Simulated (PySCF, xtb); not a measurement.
In(H)(OH)2(SH2) (H₅InO₂S), SMILES S.[OH][InH][OH] (of its parts, which are bonded in the computed structure), neutral, multiplicity 1.

GFN2-xTB in xtb 6.7.1 at its own geometry gives an orbital gap of 4.86 eV and a dipole moment of 0.72 D.

Geometry: B3LYP-D3(BJ)/def2-SVP. The structure was generated by enumeration; whether it is a known compound was not checked. The def2 effective core potentials stand for the cores of In; spin–orbit coupling is left out. Other conformers were not sampled.

**Question.** What does r2SCAN/def2-TZVP in PySCF give? (The exact figures need the calculation; the answer reports its results.)

**Answer.** gap 5.36 eV (levels -6.65 and -1.28 eV), dipole 2.38 D.
